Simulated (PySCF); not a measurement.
Intended: C$_{2}$H$_{3}$O (SMILES [CH-]1CO1), charge -1, singlet, at a GFN2-xTB geometry (in this run its highest filled SCF level lies above zero, so its values depend strongly on the basis, on diffuse functions most of all), BLYP/cc-pVDZ, TDA in PySCF.

Input for PySCF:
```python
from pyscf import gto, scf, dft, tdscf

mol = gto.M(
    atom='''
C     0.127583    0.839095   -0.405871
O     0.013057   -0.004490    0.836683
C     0.012670   -0.632532   -0.405193
H    -0.935522    1.248997   -0.582296
H    -0.913411   -1.197667   -0.639897
H     0.902964   -1.254789   -0.604892
''',
    basis='cc-pvdz',
    charge=-1,
    spin=0,
    verbose=4,
)

mf = dft.RKS(mol)
mf.xc = 'blyp'
mf.kernel()
td = mf.TDA()
td.nstate = 5
td.kernel()
td.analyze()
```

The log (banner, timings and long lists left out):

```
PySCF version 2.14.0

[INPUT] verbose = 4
[INPUT] num. atoms = 6
[INPUT] num. electrons = 24
[INPUT] charge = -1
[INPUT] spin (= nelec alpha-beta = 2S) = 0
[INPUT] symmetry False subgroup None
[INPUT] Mole.unit = angstrom
[INPUT] Symbol           X                Y                Z      unit          X                Y                Z       unit  Magmom
[...]
nuclear repulsion = 67.501181794738
number of shells = 24
number of NR pGTOs = 99
number of NR cGTOs = 57
basis = cc-pvdz
ecp = {}

******** <class 'pyscf.dft.rks.RKS'> ********
method = RKS
initial guess = minao
damping factor = 0
level_shift factor = 0
DIIS = <class 'pyscf.scf.diis.CDIIS'>
diis_start_cycle = 1
diis_space = 8
diis_damp = 0
SCF conv_tol = 1e-09
SCF conv_tol_grad = None
SCF max_cycles = 50
direct_scf = True
direct_scf_tol = 1e-13
XC library pyscf.dft.libxc version 7.1.2
    S. Lehtola, C. Steigemann, M. J. T. Oliveira, and M. A. L. Marques,  SoftwareX 7, 1–5 (2018)
XC functionals = blyp
    A. D. Becke,  Phys. Rev. A 38, 3098 (1988)
    C. Lee, W. Yang, and R. G. Parr,  Phys. Rev. B 37, 785 (1988)
    B. Miehlich, A. Savin, H. Stoll, and H. Preuss,  Chem. Phys. Lett. 157, 200 (1989)
radial grids:
    Treutler-Ahlrichs [JCP 102, 346 (1995); DOI:10.1063/1.469408] (M4) radial grids

becke partition: Becke, JCP 88, 2547 (1988); DOI:10.1063/1.454033
pruning grids: <function nwchem_prune>
grids dens level: 3
symmetrized grids: False
atomic radii adjust function: <function treutler_atomic_radii_adjust>
small_rho_cutoff = 0
Set gradient conv threshold to 3.16228e-05
Initial guess from minao.
tot grids = 71744
init E= -153.303996262411
[...]
cycle= 1 E= -152.908155544384  delta_E= 0.396  |g|= 0.778  |ddm|= 2.42
[...]
cycle= 2 E= -151.100959174517  delta_E= 1.81  |g|= 2.42  |ddm|= 15.3
[...]
cycle= 3 E= -153.023741637563  delta_E= -1.92  |g|= 0.352  |ddm|= 15.1
[...]
cycle= 4 E= -153.04425598985  delta_E= -0.0205  |g|= 0.202  |ddm|= 0.507
[...]
cycle= 5 E= -153.055141598491  delta_E= -0.0109  |g|= 0.0426  |ddm|= 0.333
[...]
cycle= 6 E= -153.055424803799  delta_E= -0.000283  |g|= 0.0238  |ddm|= 0.0641
[...]
cycle= 7 E= -153.055563506951  delta_E= -0.000139  |g|= 0.003  |ddm|= 0.0252
[...]
cycle= 8 E= -153.05556603435  delta_E= -2.53e-06  |g|= 0.000715  |ddm|= 0.00495
[...]
cycle= 9 E= -153.055566199742  delta_E= -1.65e-07  |g|= 0.000113  |ddm|= 0.00139
[...]
cycle= 10 E= -153.055566203764  delta_E= -4.02e-09  |g|= 2.06e-05  |ddm|= 0.000267
[...]
cycle= 11 E= -153.055566203898  delta_E= -1.34e-10  |g|= 3.69e-06  |ddm|= 4.74e-05
[...]
Extra cycle  E= -153.055566203896  delta_E= 2.1e-12  |g|= 4.34e-06  |ddm|= 1.32e-05
converged SCF energy = -153.055566203896
<class 'pyscf.tdscf.rks.TDA'> does not have attributes  nstate

******** <class 'pyscf.tdscf.rks.TDA'> for <class 'pyscf.dft.rks.RKS'> ********
nstates = 3 singlet
deg_eia_thresh = 1.000e-03
wfnsym = None
conv_tol = 1e-05
eigh lindep = 1e-12
eigh level_shift = 0
eigh max_cycle = 100

Excitation energies (eV)
[3.15184022 4.21853629 5.20419849]

** Singlet excitation energies and oscillator strengths **
Excited State   1:      3.15184 eV    393.37 nm  f=0.0049
      12 -> 13        0.70359
Excited State   2:      4.21854 eV    293.90 nm  f=0.0233
      12 -> 14        0.69775
Excited State   3:      5.20420 eV    238.24 nm  f=0.0597
      12 -> 15        0.69855

** Transition electric dipole moments (AU) **
state          X           Y           Z        Dip. S.      Osc.
  1        -0.1374      0.2078     -0.0277      0.0628      0.0049
  2        -0.3107      0.3263     -0.1484      0.2250      0.0233
  3        -0.6555     -0.1963     -0.0017      0.4682      0.0597

** Transition velocity dipole moments (imaginary part, AU) **
state          X           Y           Z        Dip. S.      Osc.
  1        -0.0092     -0.0006     -0.0113      0.0002      0.0012
  2        -0.0573      0.0288     -0.0105      0.0042      0.0182
  3        -0.1431     -0.0402      0.0125      0.0222      0.0775

** Transition magnetic dipole moments (imaginary part, AU) **
state          X           Y           Z
  1        -0.1270     -0.1246     -0.4616
  2        -0.0883     -0.0795     -0.1919
  3         0.1042     -0.2236     -0.3574
```

**Question.** Find the mistake and give the fix.

**Answer.** td.nstate is no attribute, so the default of three states ran. The run ends without an error and gives excitation energies of 3.15, 4.22, 5.20 eV, where the correct input gives 3.15, 4.22, 5.20, 5.80, 6.17 eV. Mend: td.nstates.
```diff
 td = mf.TDA()
-td.nstate = 5
+td.nstates = 5
 td.kernel()
```
